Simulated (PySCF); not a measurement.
Record of a relaxation.

Compound: cis-RuH2(CO)4, C4H2O4Ru (singlet state).
Bonds: Ru1–C3, Ru1–C6, Ru1–C8, Ru1–C10, C3–O4, C6–O7, C8–O9, C10–O11. Hydrogens: H2, H5 on Ru1.

Method: PBE0-D3(BJ)/def2-SVP geometry optimisation, gas phase, def2 core potentials past Kr in PySCF 2.14.0; density fitting, grid level 1; the optimiser is geomeTRIC in internal coordinates, started from a GFN2-xTB structure with every atom displaced at random (about 0.03 Å). The frame can shift and turn from step to step; on so coarse a grid that alone can change the energy by a few meV, and forces under 0.02 eV/Å are noise.

Step 0: E = -14929.1719 eV, largest atomic force 6.934 eV/Å
```
atom  x, y, z in Å  |  force x, y, z in eV/Å
Ru1     0.296   -0.083    0.225   -5.200   3.725  -2.676
H2      0.316   -0.006    1.765    0.706  -0.141   1.957
C3      0.296   -0.015   -1.692    1.984  -0.558  -2.091
O4      0.556    0.014   -2.810   -0.866   0.133   0.747
H5      1.789   -0.018    0.233    2.999  -0.290   0.328
C6     -1.651    0.013    0.358    4.481  -0.559  -0.001
O7     -2.742    0.011    0.483   -5.477   0.206   0.500
C8      0.330    1.901    0.268    0.449   1.203   0.985
O9      0.273    3.038    0.382    0.093  -1.269  -0.359
C10     0.310   -1.902    0.364    1.020  -1.973   0.638
O11     0.326   -3.037    0.454   -0.189  -0.476  -0.028
```

Step 1: E = -14929.9861 eV, largest atomic force 2.621 eV/Å
```
atom  x, y, z in Å  |  force x, y, z in eV/Å
Ru1     0.246   -0.036    0.192   -1.900   1.570  -0.891
H2      0.378    0.071    1.805    0.197  -0.170   0.195
C3      0.301   -0.062   -1.773    0.983  -0.105  -0.222
O4      0.499   -0.067   -2.896   -0.398   0.027   0.251
H5      1.850    0.002    0.274    0.358  -0.158   0.046
C6     -1.743   -0.001    0.322    1.456  -0.222   0.189
O7     -2.865   -0.010    0.432   -1.170   0.075   0.051
C8      0.360    1.938    0.345   -0.019  -0.557   0.155
O9      0.353    3.064    0.491    0.157  -0.082  -0.043
C10     0.341   -1.924    0.369    0.317  -0.714   0.265
O11     0.378   -3.061    0.469    0.018   0.337   0.004
```

Step 2: E = -14930.1294 eV, largest atomic force 0.568 eV/Å
```
atom  x, y, z in Å  |  force x, y, z in eV/Å
Ru1     0.184   -0.006    0.166   -0.389  -0.060  -0.409
H2      0.326   -0.015    1.796    0.041   0.084  -0.016
C3      0.349   -0.015   -1.791    0.073   0.016   0.190
O4      0.524   -0.003   -2.915   -0.029  -0.029  -0.094
H5      1.813   -0.028    0.226    0.046   0.039   0.082
C6     -1.781   -0.009    0.335    0.000   0.038   0.038
O7     -2.914   -0.019    0.455    0.183  -0.005  -0.006
C8      0.359    1.911    0.326   -0.161  -0.363   0.176
O9      0.428    3.033    0.470    0.188   0.411   0.024
C10     0.360   -1.904    0.409   -0.061  -0.401  -0.067
O11     0.450   -3.031    0.554    0.109   0.272   0.083
```

Step 3: E = -14930.1542 eV, largest atomic force 0.480 eV/Å
```
atom  x, y, z in Å  |  force x, y, z in eV/Å
Ru1     0.147    0.010    0.134    0.316  -0.306   0.193
H2      0.321    0.068    1.760   -0.087  -0.047  -0.013
C3      0.332   -0.051   -1.814   -0.131   0.168   0.129
O4      0.488   -0.075   -2.940    0.065  -0.047  -0.141
H5      1.782    0.023    0.242   -0.024  -0.002  -0.035
C6     -1.799   -0.025    0.304   -0.387   0.114  -0.046
O7     -2.933   -0.050    0.424    0.310  -0.016   0.017
C8      0.377    1.902    0.386   -0.213   0.053  -0.218
O9      0.524    3.013    0.577    0.134   0.056   0.103
C10     0.359   -1.894    0.390   -0.075   0.036  -0.067
O11     0.499   -3.007    0.568    0.091  -0.009   0.078
```

Step 4: E = -14930.1685 eV, largest atomic force 0.295 eV/Å
```
atom  x, y, z in Å  |  force x, y, z in eV/Å
Ru1     0.139    0.001    0.128    0.204  -0.160   0.141
H2      0.284    0.025    1.759   -0.038  -0.003  -0.022
C3      0.334   -0.030   -1.819   -0.106   0.051   0.007
O4      0.497   -0.045   -2.946    0.041  -0.015  -0.021
H5      1.777   -0.004    0.231   -0.057   0.025  -0.005
C6     -1.807   -0.012    0.306   -0.215   0.019  -0.071
O7     -2.939   -0.027    0.438    0.153   0.003   0.028
C8      0.363    1.901    0.368   -0.005   0.085  -0.053
O9      0.535    3.010    0.563    0.022  -0.119   0.020
C10     0.372   -1.901    0.399   -0.059   0.163  -0.081
O11     0.544   -3.005    0.603    0.061  -0.049   0.057
```

Step 5: E = -14930.1746 eV, largest atomic force 0.110 eV/Å
```
atom  x, y, z in Å  |  force x, y, z in eV/Å
Ru1     0.128   -0.004    0.123    0.061  -0.028   0.018
H2      0.252    0.003    1.755   -0.021   0.013  -0.020
C3      0.321   -0.014   -1.826   -0.034  -0.037  -0.062
O4      0.491   -0.023   -2.952    0.003   0.011   0.054
H5      1.763    0.007    0.236   -0.052  -0.011  -0.004
C6     -1.823   -0.018    0.294    0.003  -0.003  -0.040
O7     -2.952   -0.034    0.438   -0.008   0.011   0.019
C8      0.375    1.893    0.359    0.018   0.046   0.055
O9      0.584    2.992    0.564   -0.005  -0.051  -0.012
C10     0.377   -1.897    0.404    0.013   0.105  -0.030
O11     0.582   -2.991    0.635    0.021  -0.056   0.022
```

Step 6: E = -14930.1766 eV, largest atomic force 0.074 eV/Å
```
atom  x, y, z in Å  |  force x, y, z in eV/Å
Ru1     0.121   -0.005    0.115   -0.063   0.008   0.002
H2      0.227    0.008    1.747    0.002  -0.004  -0.002
C3      0.312   -0.020   -1.835    0.011  -0.021  -0.040
O4      0.484   -0.033   -2.961   -0.014   0.010   0.035
H5      1.753   -0.004    0.233   -0.012   0.009  -0.002
C6     -1.832   -0.010    0.284    0.063  -0.026  -0.030
O7     -2.959   -0.019    0.438   -0.056   0.011   0.012
C8      0.374    1.888    0.370    0.073  -0.009   0.008
O9      0.601    2.980    0.592   -0.024   0.015   0.003
C10     0.393   -1.892    0.401    0.021   0.026   0.022
O11     0.623   -2.978    0.647    0.000  -0.019  -0.008
```

Step 7: E = -14930.1771 eV, largest atomic force 0.032 eV/Å
```
atom  x, y, z in Å  |  force x, y, z in eV/Å
Ru1     0.118   -0.005    0.113   -0.022   0.011   0.000
H2      0.221    0.007    1.745   -0.004   0.000   0.003
C3      0.306   -0.021   -1.837    0.007  -0.008  -0.004
O4      0.477   -0.033   -2.963   -0.009   0.005   0.001
H5      1.748    0.004    0.234    0.010   0.000  -0.004
C6     -1.836   -0.015    0.278    0.032  -0.001  -0.004
O7     -2.963   -0.024    0.431   -0.029   0.003  -0.001
C8      0.382    1.887    0.373    0.015  -0.019  -0.001
O9      0.615    2.977    0.599   -0.010   0.004   0.002
C10     0.397   -1.889    0.404    0.013   0.003   0.018
O11     0.634   -2.973    0.653   -0.004   0.003  -0.011
```

Step 8: E = -14930.1773 eV, largest atomic force under 0.02 eV/Å
```
atom  x, y, z in Å  |  force x, y, z in eV/Å
Ru1     0.118   -0.005    0.113   -0.004  -0.004   0.001
H2      0.219    0.008    1.745   -0.004   0.001   0.002
C3      0.305   -0.022   -1.837    0.003   0.000   0.005
O4      0.472   -0.034   -2.963   -0.006   0.002  -0.005
H5      1.748    0.004    0.234    0.006   0.001  -0.002
C6     -1.835   -0.015    0.276   -0.001   0.002   0.003
O7     -2.963   -0.023    0.428    0.003   0.002  -0.005
C8      0.383    1.886    0.375    0.000  -0.004  -0.005
O9      0.613    2.976    0.603   -0.001   0.006   0.003
C10     0.400   -1.888    0.405    0.002  -0.007   0.008
O11     0.639   -2.972    0.652    0.001   0.003  -0.004
```

Task: Summarise the path.

Result: The energy falls by 23.18 kcal/mol from step 0 to step 8; nine tenths of that is first reached at step 2. It falls at every step. The largest force goes from 6.934 to under 0.02 eV/Å. Among the bonds Ru1–H5 changes most, from 1.494 to 1.635 Å; the atoms move by 0.222 Å rms after alignment.

Task: Follow the three bonds and two angles with the largest change from start to end.

Result: 
```csv
step,E above end (kcal/mol),largest force (eV/Å),Ru1–H5 (Å),Ru1–C10 (Å),Ru1–H2 (Å),C8–Ru1–C10 (°),H5–Ru1–C10 (°)
0,23.18,6.934,1.494,1.825,1.542,174.2,92.0
1,4.41,2.621,1.606,1.899,1.622,168.4,88.2
2,1.10,0.568,1.631,1.922,1.636,164.1,83.7
3,0.53,0.480,1.639,1.933,1.637,159.8,83.6
4,0.20,0.295,1.641,1.935,1.637,159.6,82.4
5,0.06,0.110,1.639,1.931,1.637,158.5,82.4
6,0.02,0.074,1.636,1.927,1.636,157.4,81.4
7,0.00,0.032,1.634,1.927,1.635,156.8,81.3
8,0.00,under 0.02,1.635,1.927,1.635,156.7,81.3
```

The cost below is that of the whole optimisation. Time: 2.6 min of wall time; peak memory 0.60 GiB. Hardware: Intel Xeon Platinum 8259CL at 2.50 GHz, one thread, shared host with 96 logical CPUs at a one-minute load of 19.
